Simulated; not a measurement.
Coulomb parameter of the 5f shell of the berkelium ion Bk3+ in the model configuration [Rn] 5f7 7s1, as a second difference U = [E(n + 0.5) + E(n - 0.5) - 2 E(n)] / (0.5)^2 with all orbitals relaxed. "Bare": the charge of the atom changes with n. "Screened": the 7s shell takes up the change at fixed total charge, which measures U(5f,5f) + U(7s,7s) - 2 U(5f,7s). All-electron calculation, scalar-relativistic Kohn-Sham, PBEsol, spin-unpolarised, spherical densities, finite nucleus; Fermi nuclear charge, rms radius 5.82 fm (estimated from 0.836 A^(1/3) + 0.57 fm). Program: a radial shooting solver on a logarithmic mesh with Libxc functionals.

case,configuration,E - E(n) (eV)
start,[Rn] 5f7 7s1,0.000
bare +0.5,[Rn] 5f7.5 7s1,-17.210
bare -0.5,[Rn] 5f6.5 7s1,21.124
screened +0.5,[Rn] 5f7.5 7s0.5,-5.822
screened -0.5,[Rn] 5f6.5 7s1.5,6.947

U(bare) = 15.656 eV, U(screened by 7s) = 4.502 eV, against the Slater integral F0(5f,5f) = 22.102 eV with frozen orbitals.

Time and hardware: 5 timed runs behind this needed 0.23 to 0.24 s of wall time each (median 0.24 s), on one thread (processor not recorded).
